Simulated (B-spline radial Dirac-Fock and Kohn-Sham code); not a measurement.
These are calculated numbers from a radial B-spline solver; the model is multi-electron Dirac-Fock with separately optimised hole states, Breit and Lamb-shift corrections added in first order. Free atoms and ions in their tabulated ground configurations, energies from the vacuum level.

**Question.** Order these levels by binding energy, lowest first.
A. Cu⁷⁺ 3p3/2
B. U⁷⁺ 6s
C. Cr⁷⁺ 3p
D. Sb⁵⁺ 4s
E. No²⁺ 5d5/2
F. Hg⁵⁺ 4f7/2

**Answer.** B (137.7 eV), E (170.8 eV), F (177.6 eV), C (184.8 eV), D (229.5 eV), A (237.1 eV).

**Question.** Order these levels by binding energy, lowest first.
A. I²⁺ 3d3/2
B. At⁶⁺ 4s
C. Lr⁵⁺ 5p1/2
D. Hg²⁺ 4p1/2
E. Fe⁵⁺ 2p1/2
F. Bi⁶⁺ 4p1/2

**Answer.** C (503.0 eV), A (661.8 eV), D (713.7 eV), E (831.5 eV), F (899.4 eV), B (1126.6 eV).

**Question.** Order these levels by binding energy, lowest first.
A. Mt⁷⁺ 5p3/2
B. Bk³⁺ 4f5/2
C. Ra⁷⁺ 4d3/2
D. Ni⁷⁺ 2p1/2
E. Cf⁷⁺ 4f5/2
F. Ru⁶⁺ 3s

**Answer.** A (516.2 eV), B (548.7 eV), E (660.0 eV), F (694.8 eV), C (733.3 eV), D (1055.3 eV).
